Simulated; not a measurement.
Calculated with an electronic-structure code (gas phase, PBE0-D4/def2-TZVP geometries, no zero-point term in ΔE). CCSD(T)/CBS is the MP2 limit (def2-TZVPP, def2-QZVPP) plus CCSD(T) − MP2 in def2-TZVPP, frozen cores. This one scheme is used for every species. DFT in def2-TZVPP. Each species was taken in one conformer, which may not be the lowest.

Consider the redistribution: `C[Si](C)(C)OBF` + `BC` → `B[Si](C)(C)C` + `COBF`.

CCSD(T)/CBS gives +242.7 kJ/mol.

Problem. Another level gave +221.9 kJ/mol. Which?
A. RPA@PBE/def2-TZVPP
B. LC-ωPBE/def2-TZVPP
C. PBE/def2-TZVPP
D. MP2/def2-TZVPP

Solution. C. PBE 221.9, MP2/def2-TZVPP 250.2, LC-ωPBE 236.4, RPA@PBE/def2-TZVPP 227.6 kJ/mol.

Largest T1 diagnostic among the species: 0.013.

From r2SCAN to r2SCAN0 (25 % exact exchange), in def2-TZVPP and without D4, ΔE moves by +3.1 kJ/mol. The D4 term adds +3.5 kJ/mol with B3LYP and +2.1 kJ/mol with PBE0; it sums over pairs of atoms, weighted by their polarisabilities, and B3LYP, whose exchange is more repulsive, gets the larger term.

B3LYP here is the variant with VWN-RPA as its local correlation; programs differ in this.

CCSD(T)/CBS has its own doubt, a few kJ/mol and more with outer-core shells, so smaller differences from it don't rank the levels.

Wall times of runs on species here (7 to 17 atoms): PBE0-D4/def2-TZVPP single point (4 runs), 1.3 to 6 s each on 2 to 4 threads, plus one NVIDIA H100 GPU for one of the runs; PBE0-D4/def2-TZVP vibrational analysis (3 runs), 38 s to 4.7 min each on 2 to 4 threads. The processor was Arm Neoverse V1 (where recorded). Some hosts and some GPUs were shared with other jobs. The program was a development build.
